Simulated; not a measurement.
The numbers below are computed, except where a source is named.
Task: Species: Rg. Configuration: [Hg] 5f14 6p5.5 6d10 7s1 7p0.5 (fractional occupations, a model configuration). Level of theory: scalar-relativistic Kohn-Sham, PBE, spin-polarised, spherical densities, finite nucleus; open shells are filled with parallel spins first (spin-orbit coupling, left out, can overturn this in heavy ions); Fermi nuclear charge, rms radius 6.05 fm (estimated from 0.836 A^(1/3) + 0.57 fm) (a radial shooting solver on a logarithmic mesh with Libxc functionals). Some entries of the table are withheld. Estimate them.

orbital,occ.,eigenvalue (eV),<1/r> (bohr^-1)
1s up,1,-187484.1,182.7
1s down,1,-187484.0,182.7
2s up,1,-37990.67,43.15
2s down,1,-37990.63,43.15
2p up,3,-28735.91,30.99
2p down,3,-28735.87,30.99
3s up,1,-10151.33,15.41
3s down,1,-10151.30,15.41
3p up,3,-7678.847,12.12
3p down,3,-7678.813,12.12
3d up,5,-6146.624,10.92
3d down,5,-6146.592,10.92
4s up,1,-2879.596,6.739
4s down,1,-2879.547,6.739
4p up,3,-2079.280,5.502
4p down,3,-2079.227,5.502
4d up,5,-1496.128,4.924
4d down,5,-1496.072,4.924
4f up,7,-950.5267,4.566
4f down,7,-950.4740,4.566
5s up,1,-736.2277,3.186
5s down,1,-736.1316,3.186
5p up,3,-470.9062,2.612
5p down,3,-470.8171,2.612
5d up,5,-259.8068,2.227
5d down,5,-259.6891,2.228
6s up,1,-129.1217,1.438
6s down,1,-128.7339,1.439
5f up,7,-66.5228,1.781
5f down,7,-66.3182,1.782
6p up,3,-59.1319,1.100
6p down,2.5,-58.6540,1.101
7s up,1,-10.0902,0.5080
7s down,0,-9.2406,0.5084
6d up,5,-8.7265,0.7205
6d down,5,-8.0549,0.7247
7p up,0.5,-1.7343,(1)

Result: 
(1) 7p up <1/r> (bohr^-1): 0.2785

The calculation behind this took 0.43 s of wall time on one thread (processor not recorded).
